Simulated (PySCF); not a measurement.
Job file and geometry (Å, from GFN2-xTB) of an NMR shielding run on `C#C[SiH2][Si@@]([SiH3])(S)[GeH3]`, C2H10GeSSi3, GIAO PBE0/pcSseg-1 NMR shielding, non-relativistic, gas phase (PySCF 2.14.0, density-fitted response routines); density fitting, a coarse starting grid and PySCF grid level 2 are the driver's defaults:

```
$ OMP_NUM_THREADS=1 python probes_run.py task.json out

{"job": {"kind": "nmr", "xc": "PBE0", "basis": "pcSseg-1"}, "charge": 0, "multiplicity": 1}
C      2.861139     1.751281    -0.617794
C      2.446661     0.649502    -0.373028
Si     1.747997    -1.015557     0.018983
Si    -0.565882    -0.596179     0.158963
Si    -1.607875     0.261577    -1.760189
S     -1.560862    -2.473099     0.724494
Ge    -1.020910     0.789374     2.021930
H      3.234247     2.711310    -0.834603
H      2.092927    -1.914218    -1.094035
H      2.417576    -1.504016     1.231876
H     -1.411358    -0.640337    -2.899859
H     -0.971115     1.541356    -2.072782
H     -3.049957     0.479248    -1.623795
H     -1.261538    -3.144127    -0.376537
H     -0.404743     2.145212     1.828696
H     -0.490869     0.352207     3.355411
H     -2.462436     1.097518     2.302359
```

Q: Write the output of this run.

A: 
```
coarse grid: 68048 points
cycle   1  E = -3424.6371808296  dE = -3.512e-01  |g| = 9.077e-01  |ddm| = 3.962e+00
cycle   2  E = -3424.6207546765  dE =  1.643e-02  |g| = 8.827e-01  |ddm| = 1.297e+00
cycle   3  E = -3424.7145723782  dE = -9.382e-02  |g| = 9.228e-02  |ddm| = 7.853e-01
cycle   4  E = -3424.7156504064  dE = -1.078e-03  |g| = 5.384e-02  |ddm| = 1.434e-01
cycle   5  E = -3424.7163669298  dE = -7.165e-04  |g| = 1.541e-02  |ddm| = 5.152e-02
cycle   6  E = -3424.7164292396  dE = -6.231e-05  |g| = 3.791e-03  |ddm| = 1.997e-02
cycle   7  E = -3424.7164336249  dE = -4.385e-06  |g| = 6.099e-04  |ddm| = 5.562e-03
final grid: 136704 points
cycle   8  E = -3424.7164930289  dE = -2.154e-08  |g| = 7.327e-04  |ddm| = 2.464e-03
cycle   9  E = -3424.7164929731  dE =  5.580e-08  |g| = 9.376e-04  |ddm| = 1.998e-03
cycle  10  E = -3424.7164931420  dE = -1.689e-07  |g| = 4.922e-05  |ddm| = 1.073e-03
cycle  11  E = -3424.7164931426  dE = -5.648e-10  |g| = 2.703e-05  |ddm| = 9.277e-05
converged SCF energy = -3424.7164931426

GIAO shielding tensors (ppm)
atom      isotropic    diamagn.    paramagn.     s11        s22        s33       span
  0 C       78.539     260.545    -182.006     -4.189     -2.841    242.647    246.836
  1 C      103.424     261.420    -157.995      7.675     12.784    289.814    282.139
  2 Si     440.921     880.006    -439.085    414.359    442.985    465.421     51.062
  3 Si     404.604     880.533    -475.930    354.774    392.438    466.599    111.825
  4 Si     451.970     880.670    -428.700    424.495    452.274    479.142     54.648
  5 S      765.646    1057.118    -291.472    684.094    691.296    921.548    237.454
  6 Ge    1679.450    2757.395   -1077.945   1619.787   1675.144   1743.420    123.632
  7 H       29.672      33.228      -3.555     24.353     24.872     39.792     15.440
  8 H       27.219      28.396      -1.176     23.756     25.565     32.336      8.580
  9 H       27.161      28.005      -0.844     24.051     25.225     32.207      8.156
 10 H       27.980      29.614      -1.634     24.455     25.826     33.658      9.204
 11 H       27.893      30.146      -2.253     23.968     26.341     33.370      9.402
 12 H       27.942      29.401      -1.459     24.294     26.085     33.448      9.155
 13 H       31.904      30.841       1.063     22.784     28.825     44.103     21.319
 14 H       28.256      30.626      -2.370     21.288     23.497     39.984     18.696
 15 H       28.213      29.781      -1.568     21.466     22.634     40.541     19.075
 16 H       28.253      29.886      -1.633     21.363     22.825     40.572     19.210
```

Relativistic effects, spin–orbit coupling among them, are left out; they matter for Ge and for the light atoms bonded to it.

Size and cost of the density-fitted run: 221 basis functions, 72 s wall time on 1 thread of an Arm Neoverse V1, shared host; peak memory 1.1 GiB.
